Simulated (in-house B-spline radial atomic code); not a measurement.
Inner levels of tennessine as electrons are removed. A shift is the extra binding of the orbital against the neutral atom ([Rn] 5f14 6d10 7s2 7p1/2(2) 7p3/2(3)). The density at the nucleus is averaged over the nuclear charge. Computed with a radial B-spline atomic code at the basis-set limit: Dirac-Hartree-Fock, jj configuration that fills j = l - 1/2 first, finite nuclei.

For ions that NIST doesn't list, the configuration is carried over from the isoelectronic series.

A number in brackets counts the electrons of a j subshell.

| ion | configuration | shift of 2s1/2 (eV) | shift of 2p3/2 (eV) | shift of 3p3/2 (eV) | radius of 2s1/2 (bohr) | radius of 2p3/2 (bohr) | radius of 3p3/2 (bohr) | Σ<r²> (bohr²) | change of density at nucleus (bohr⁻³) |
| --- | --- | --- | --- | --- | --- | --- | --- | --- | --- |
| Ts24+ | [Rn] 5f5/2(6) 5f7/2(1) | 603.59 | 604.29 | 603.1 | 0.036797 | 0.042394 | 0.11583 | 16.123 | 15382.1 |
| Ts25+ | [Rn] 5f5/2(6) | ? | ? | ? | ? | ? | ? | ? | ? |
| Ts26+ | [Rn] 5f5/2(5) | 696.04 | 697.08 | 696.49 | 0.036797 | 0.042396 | 0.11582 | 14.973 | 21155.9 |
| Ts27+ | [Rn] 5f5/2(4) | 744.05 | 745.27 | 745.01 | 0.036798 | 0.042396 | 0.11581 | 14.431 | 24220.5 |
| Ts28+ | [Xe] 4f14 5d10 5f5/2(6) 5f7/2(2) 6s2 6p1/2(1) | 732.09 | 731.48 | 724.69 | 0.036794 | 0.042391 | 0.11582 | 12.016 | 14783.2 |
| Ts29+ | [Xe] 4f14 5d10 5f5/2(6) 5f7/2(2) 6s2 | 771.83 | 770.92 | 762.66 | 0.036794 | 0.04239 | 0.11582 | 11.297 | 8523.1 |
| Ts30+ | [Xe] 4f14 5d10 5f5/2(6) 5f7/2(1) 6s2 | 820.08 | 819.28 | 811.06 | 0.036794 | 0.042391 | 0.11581 | 10.825 | 11163.7 |
| Ts31+ | [Xe] 4f14 5d10 5f5/2(6) 6s2 | 869.2 | 868.52 | 860.31 | 0.036794 | 0.042391 | 0.1158 | 10.367 | 13880.4 |
| Ts32+ | [Xe] 4f14 5d10 5f5/2(5) 6s2 | 920.1 | 919.57 | 911.44 | 0.036794 | 0.042392 | 0.11579 | 9.9326 | 16837.3 |
| Ts33+ | [Xe] 4f14 5d10 5f5/2(4) 6s2 | 971.88 | 971.5 | 963.42 | 0.036795 | 0.042392 | 0.11578 | 9.5114 | 19870 |
| Ts34+ | [Xe] 4f14 5d10 5f5/2(3) 6s2 | 1024.54 | 1024.31 | 1016.27 | 0.036795 | 0.042393 | 0.11577 | 9.1027 | 22979.8 |
| Ts35+ | [Xe] 4f14 5d10 5f5/2(2) 6s2 | 1078.08 | 1078.01 | 1069.96 | 0.036795 | 0.042393 | 0.11576 | 8.7059 | 26163 |
| Ts36+ | [Xe] 4f14 5d10 5f5/2(1) 6s2 | 1132.48 | 1132.57 | 1124.51 | 0.036796 | 0.042394 | 0.11575 | 8.3205 | 29423.6 |
| Ts37+ | [Xe] 4f14 5d10 5f5/2(1) 6s1 | 1176.91 | 1177.08 | 1167.46 | 0.036796 | 0.042393 | 0.11574 | 7.7384 | -4295.4 |
| Ts38+ | [Xe] 4f14 5d10 5f5/2(1) | 1221.83 | 1222.08 | 1210.85 | 0.036795 | 0.042392 | 0.11574 | 7.1672 | -38921.8 |
| Ts39+ | [Xe] 4f14 5d10 | ? | ? | ? | ? | ? | ? | ? | ? |
| Ts40+ | [Xe] 4f14 5d3/2(4) 5d5/2(5) | ? | ? | ? | ? | ? | ? | ? | ? |
| Ts41+ | [Xe] 4f14 5d3/2(4) 5d5/2(4) | 1401.35 | 1400.92 | 1384.01 | 0.036795 | 0.04239 | 0.11568 | 6.1653 | -30867.5 |

Q: Fill in the row of Ts25+.

A: shift of 2s1/2 (eV): 648.93; shift of 2p3/2 (eV): 649.78; shift of 3p3/2 (eV): 648.86; radius of 2s1/2 (bohr): 0.036797; radius of 2p3/2 (bohr): 0.042395; radius of 3p3/2 (bohr): 0.11582; Σ<r²> (bohr²): 15.533; change of density at nucleus (bohr⁻³): 18166.1.

Q: Fill in the row of Ts39+.

A: shift of 2s1/2 (eV): 1278.32; shift of 2p3/2 (eV): 1278.74; shift of 3p3/2 (eV): 1267.37; radius of 2s1/2 (bohr): 0.036796; radius of 2p3/2 (bohr): 0.042393; radius of 3p3/2 (bohr): 0.11572; Σ<r²> (bohr²): 6.8147; change of density at nucleus (bohr⁻³): -36835.2.

Q: Fill in the row of Ts40+.

A: shift of 2s1/2 (eV): 1339.47; shift of 2p3/2 (eV): 1339.46; shift of 3p3/2 (eV): 1325.37; radius of 2s1/2 (bohr): 0.036795; radius of 2p3/2 (bohr): 0.042391; radius of 3p3/2 (bohr): 0.1157; Σ<r²> (bohr²): 6.4867; change of density at nucleus (bohr⁻³): -33884.6.

Time and hardware: 19 timed runs behind this took 0.84 to 2.6 s of wall time each (median 1.3 s), on one thread (processor not recorded).
